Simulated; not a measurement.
Numerical settings for neutral bohrium, [Rn] 5f14 6d5 7s2. All-electron calculation, Dirac Kohn-Sham, PBE, spin-unpolarised, spherical densities, finite nucleus; open shells fill j = l - 1/2 first; Fermi nuclear charge, rms radius 5.97 fm (estimated from 0.836 A^(1/3) + 0.57 fm). Program: a radial shooting solver on a logarithmic mesh with Libxc functionals. The defaults (mesh step 0.008 in ln r, mesh end at 40 bohr or more with all orbitals vanishing there, Anderson mixing 0.5 over 9 steps, residual threshold near 1e-9 with the energy settled to 1e-9 hartree or 1e-11 of itself, here a cap of 54 iterations) give E = -41792.776 hartree and 6d5/2 at -3.435 eV in 15 iterations. Run on one thread of a shared host, so times are rough (Arm Neoverse N1): 0.29 s of CPU time, 0.29 s wall, 15 iterations on 2440 mesh points. Changes against that run (0 stands for a change within the tolerance of the run):

| setting | iterations | converged | E (mhartree) | e(6d5/2) (meV) | CPU (s) |
|---|---|---|---|---|---|
| mesh step in ln r 0.08 | 2 | no | diverged | - | 0.03 |
| mesh step in ln r 0.12 | 4 | no | diverged | - | 0.02 |
| mesh step in ln r 0.02 | 15 | yes | +0.00436 | 0 | 0.13 |
| mesh end (bohr) 20 | 15 | yes | 0 | 0 | 0.27 |
| mesh end (bohr) 400 | 15 | yes | 0 | 0 | 0.29 |
| residual threshold 1e-16 | 54 | no | 0 | 0 | 0.53 |
| residual threshold 0.001 | 10 | yes | 0 | -2.63 | 0.23 |
| mixing 0.05 | 33 | yes | 0 | 0 | 0.54 |
| linear mixing, mixing 0.05 | 54 | no | +8.84 | -193 | 0.84 |
| linear mixing, mixing 0.2 | 54 | no | 0 | -0.0195 | 0.74 |
| mixing history 20 | 21 | yes | 0 | 0 | 0.36 |
| iteration cap 8 | 8 | no | 0 | -7.04 | 0.16 |

No run marked as converged misses the energy by more than 1 mhartree. A mesh that ends early acts as a hard wall.
